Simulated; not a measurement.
Cost and result for the atomization energy of C2H10N2Si (`CC(N)[SiH2]N`) (15 atoms, 14 bonds).

```xyz
15

C     1.2481    1.2830    0.7031
C     0.0733    0.7174   -0.0749
N     0.4977    0.3602   -1.4300
Si   -0.5614   -0.8803    0.7030
N    -1.5217   -1.7468   -0.4406
H     2.0729    0.5667    0.7362
H     1.6221    2.2020    0.2377
H     0.9649    1.5296    1.7300
H    -0.7392    1.4637   -0.0647
H     0.9234    1.1549   -1.8951
H    -0.3037    0.0803   -1.9828
H    -1.4454   -0.5886    1.8673
H     0.6272   -1.6517    1.1729
H    -2.3895   -2.1575   -0.1384
H    -1.0689   -2.3329   -1.1238
```

The species carries charge 0 and has multiplicity 1. The structure was optimised at the PBE0-D4/def2-TZVP level. It is one conformer, not always the lowest. Program: an electronic-structure code. All runs use 4 threads of an Arm Neoverse V2 on a shared host. Times are those of one run each, without the atoms' runs, and a repeat can differ threefold. Electronic energies, without spin–orbit coupling; frozen cores. CCSD(T)/CBS adds CCSD(T) − MP2 in def2-TZVPP to the MP2 limit, and its time is that of the two runs behind it. T1 = 0.010. B3LYP takes the VWN-RPA correlation (the form of Gaussian; ORCA's B3LYP/G).

CCSD(T)/CBS is a level of theory with its own doubt, some kJ/mol a heavy atom from the limit and from the frozen cores, so smaller differences don't rank the functionals.

```csv
level,functions,wall time
PBE-D4/def2-TZVPP (with forces),306,2.8 s
PBE0-D4/def2-TZVPP,306,3.2 s
r2SCAN-D4/def2-TZVPP (with forces),306,5.5 s
B3LYP-D4/def2-TZVPP (with forces),306,5.5 s
B2PLYP/def2-TZVPP,306,6.5 s
ωB97X-V/def2-TZVPP,306,8.5 s
ωB97M-V/def2-TZVPP (with forces),306,13 s
MP2/def2-QZVPP,598,31 s
CCSD(T)/def2-TZVPP,306,12 min
CCSD(T)/CBS(def2),–,12 min
```

(1) What atomization energy does each give, and how far from CCSD(T)/CBS? (An estimate is asked.)

## Answers

(1) The calculation gave: 
```csv
level,atomization (kcal/mol),difference from CCSD(T)/CBS,per bond
PBE-D4/def2-TZVPP (with forces),1298.5,17.2,1.2
PBE0-D4/def2-TZVPP,1279.9,-1.4,-0.1
r2SCAN-D4/def2-TZVPP (with forces),1275.6,-5.7,-0.4
B3LYP-D4/def2-TZVPP (with forces),1285.0,3.7,0.3
B2PLYP/def2-TZVPP,1267.1,-14.2,-1.0
ωB97X-V/def2-TZVPP,1286.7,5.4,0.4
ωB97M-V/def2-TZVPP (with forces),1286.2,4.9,0.4
MP2/def2-QZVPP,1274.7,-6.6,-0.5
CCSD(T)/def2-TZVPP,1245.6,-35.7,-2.5
CCSD(T)/CBS(def2),1281.3,0.0,0.0
```

From PBE to PBE0 (25 % exact exchange), in def2-TZVPP and without D4, the atomization energy moves by −17.5 kcal/mol: exact exchange takes away binding that semilocal exchange gives to molecules. The D4 term adds +11.5 kcal/mol with B3LYP and +6.1 kcal/mol with PBE0; it sums over pairs of atoms, weighted by their polarisabilities, and B3LYP, whose exchange is more repulsive, gets the larger term. In def2-TZVPP, CCSD(T) changes the Hartree–Fock value by +327.9 kcal/mol (the triples alone add +16.1 kcal/mol) and MP2 changes it by +335.8 kcal/mol; breaking electron pairs costs correlation energy, which Hartree–Fock lacks.
